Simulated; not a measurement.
The numbers below are computed, except where a source is named.
At32+, 53 electrons, occupied as [Kr] 4d10 4f7.

Level of theory: Dirac Kohn-Sham, LB94 model potential, spin-unpolarised, spherical densities, finite nucleus; open shells fill j = l - 1/2 first; Fermi nuclear charge, rms radius 5.5391 fm (a radial shooting solver on a logarithmic mesh with Libxc functionals).

Energy parts (hartree):
kinetic: 26539.3071
electron-nucleus: -54815.8460
Hartree: 6250.5805
(The LB94 potential has no energy functional, so no total or exchange-correlation energy is given.)

Orbitals (lengths in bohr, moments of r in powers of bohr):
\begin{tabular}{lrrrr}
orbital & occ. & eigenvalue (hartree) & <r^2> & <1/r> \\ \hline
1s1/2 & 2 & -3568.855 & 0.0003245 & 107.2 \\
2s1/2 & 2 & -681.2620 & 0.004838 & 26.71 \\
2p1/2 & 2 & -657.6111 & 0.003378 & 26.71 \\
2p3/2 & 4 & -561.3283 & 0.004552 & 20.84 \\
3s1/2 & 2 & -197.5964 & 0.03114 & 9.800 \\
3p1/2 & 2 & -186.7293 & 0.02815 & 9.727 \\
3p3/2 & 4 & -164.9175 & 0.03425 & 8.193 \\
3d3/2 & 4 & -147.0141 & 0.02596 & 8.092 \\
3d5/2 & 6 & -142.4154 & 0.02760 & 7.759 \\
4s1/2 & 2 & -75.31850 & 0.1399 & 4.320 \\
4p1/2 & 2 & -70.51783 & 0.1393 & 4.234 \\
4p3/2 & 4 & -64.57679 & 0.1639 & 3.706 \\
4d3/2 & 4 & -56.73421 & 0.1608 & 3.563 \\
4d5/2 & 6 & -55.55947 & 0.1681 & 3.449 \\
4f5/2 & 6 & -45.60235 & 0.1503 & 3.240 \\
4f7/2 & 1 & -45.28209 & 0.1534 & 3.200 \\
\end{tabular}

The highest occupied level is 4f7/2 at -1232.2 eV. Summed over all electrons, <r^2> = 4.481 bohr^2, which gives a Langevin (diamagnetic) susceptibility term of -3.55 x 10^-6 cm^3/mol. The electron density at the nucleus is 3.501e+06 e/bohr^3. The density falls to 0.001 e/bohr^3 at r = 1.13 bohr.

Run time: the run behind this took 0.21 s on one thread (processor not recorded).
